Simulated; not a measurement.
A set of 12 reactions (redistribution), with CCSD(T)/CBS values in kJ/mol:

```
                                                                                                               reaction      ΔE
                                                          `CS[SiH2]I` + `CO[SiH](Cl)Cl` → `CO[SiH2]SC` + `Cl[SiH](Cl)I`    26.4
                                                                `FB(Cl)Cl` + `C=C[SiH2]CN` → `C=CB(Cl)Cl` + `NC[SiH2]F`   -38.0
`[NH2][Ti]([NH2])([NH2])[Cl]` + `[S]=[Nb]([Cl])([Cl])[Cl]` → `[NH2][Ti]([NH2])([Cl])[Cl]` + `[NH2][Nb](=[S])([Cl])[Cl]`   -34.0
                                                              `FBO[SiH2][SiH3]` + `CBSCF` → `FBSCF` + `CBO[SiH2][SiH3]`    33.6
                                                            `O[SiH2][SiH2]O` + `[SiH3]P` → `O[SiH2][SiH2]P` + `O[SiH3]`   -11.7
                                                    `[SiH3]SB1BC1` + `[BH2][Zn][NH2]` → `NB1BC1` + `[BH2][Zn][S][SiH3]`  -127.5
                                          `CC(C)[O][InH2]` + `C[CH](C)[Sn][OH]` → `C[CH](C)[InH2]` + `CC(C)[O][Sn][OH]`   -31.1
                          `F[Si@@H](Cl)[Si@@H](F)Cl` + `O[SiH2]CC[SiH3]` → `O[Si@H](Cl)[Si@H](F)Cl` + `F[SiH2]CC[SiH3]`    -8.5
                                                        `CC(C)BO` + `[CH3][AlH][OH]` → `BC(C)C` + `[CH3][Al]([OH])[OH]`     2.9
                              `CO[SiH](F)S[SiH2]Cl` + `[OH][Ga]([OH])[F]` → `F[SiH](F)S[SiH2]Cl` + `C[O][Ga]([OH])[OH]`    -6.5
                                                                    `B[SiH2]B` + `BO[SiH2]N` → `BO[SiH2]B` + `B[SiH2]N`    38.5
                                                             `C[O][Ga]([OH])[O]C` + `BOC` → `C[O][Ga]([O]C)[O]C` + `BO`    13.5
```

Gas-phase electronic energies from the program, PBE0-D4/def2-TZVP geometries. CBS: MP2 limit from def2 TZ/QZ plus the TZ coupled-cluster correction, frozen cores. This one scheme is used for every species. DFT in def2-TZVPP. B3LYP here is the variant with VWN-RPA as its local correlation; programs differ in this. Elements past krypton have def2 core potentials. For Ga, I, In, Nb, Sn, Ti outer-core shells are correlated without core-valence functions, which leaves a few kJ/mol of doubt a bond. Scalar relativity is left out up to krypton. One conformer a species, not always the lowest.

(1) Give the mean, mean absolute and largest difference (level minus CCSD(T)/CBS, kJ/mol) for: PBE-D4, r2SCAN-D4, PBE0-D4, ωB97X-V, ωB97M-V, PBE, r2SCAN, B3LYP, MP2/def2-TZVPP, SCS-MP2/def2-TZVPP, CCSD(T)/def2-TZVPP, HF/def2-QZVPP, SCS-MP2/def2-QZVPP, CCSD/CBS(def2). (Best estimate.)

The largest T1 diagnostic in the set is 0.025, for `[NH2][Ti]([NH2])([Cl])[Cl]` (customary mark 0.02).

CCSD(T)/CBS is a level of theory with its own doubt, and the functionals carry their triple-zeta basis error, so these figures describe this set and don't rank the functionals.

## Answers

(1) The calculation gave: 
```tsv
level	mean	mean absolute	largest
PBE-D4	3.1	4.2	13.7
r2SCAN-D4	1.4	2.2	8.0
PBE0-D4	1.3	3.0	9.5
ωB97X-V	0.3	2.7	5.9
ωB97M-V	0.5	2.5	5.9
PBE	2.9	3.9	12.9
r2SCAN	1.3	2.1	7.5
B3LYP	-0.2	2.5	-6.2
MP2/def2-TZVPP	1.2	2.0	9.5
SCS-MP2/def2-TZVPP	0.4	1.6	5.4
CCSD(T)/def2-TZVPP	1.5	1.9	5.4
HF/def2-QZVPP	-3.8	5.9	-29.9
SCS-MP2/def2-QZVPP	-0.4	2.0	-3.6
CCSD/CBS(def2)	-0.9	1.1	-5.0
```

Wall-clock times of runs on species here (4 to 16 atoms): PBE-D4/def2-TZVPP single point (48 runs), 0.75 to 16 s each on 2 to 8 threads, plus one NVIDIA H100 GPU for 7 of the runs; r2SCAN-D4/def2-TZVPP single point (48 runs), 1.4 to 21 s each on 2 to 8 threads, plus one NVIDIA H100 GPU for 7 of the runs; B97M-V/def2-TZVPP single point (40 runs), 2.5 to 35 s each on 2 to 8 threads, plus one NVIDIA H100 GPU for 4 of the runs; MP2/def2-QZVPP single point (43 runs), 4.3 to 72 s each on 2 to 8 threads, plus one NVIDIA H100 GPU for 10 of the runs; CCSD(T)/def2-QZVPP single point (3 runs), 16 to 37 s each on 2 to 4 threads, plus one NVIDIA H100 GPU for one of the runs; PBE0-D4/def2-TZVP vibrational analysis (39 runs), 12 s to 10 min each on 2 to 8 threads, plus one NVIDIA H100 GPU for 4 of the runs. They ran on various AMD EPYC and Arm Neoverse processors (where recorded). Some hosts and some GPUs were shared, and the program was a development build.
